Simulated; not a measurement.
The numbers below are computed, except where a source is named.
Q: Coulomb parameter of the 4d shell of the rhodium ion Rh+ in the model configuration [Kr] 4d7 5p1, as a second difference U = [E(n + 0.25) + E(n - 0.25) - 2 E(n)] / (0.25)^2 with all orbitals relaxed. "Bare": the charge of the atom changes with n. "Screened": the 5p shell takes up the change at fixed total charge, which measures U(4d,4d) + U(5p,5p) - 2 U(4d,5p). Level of theory: scalar-relativistic Kohn-Sham, PBEsol, spin-unpolarised, spherical densities, finite nucleus; Fermi nuclear charge, rms radius 4.4945 fm (a radial shooting solver on a logarithmic mesh with Libxc functionals). Estimate both.

A: U(bare) = 11.599 eV, U(screened by 5p) = 2.856 eV, against the Slater integral F0(4d,4d) = 16.888 eV with frozen orbitals.

Timing: 5 timed runs behind this needed 0.17 to 0.21 s of wall time each (median 0.18 s), on one thread (processor not recorded).
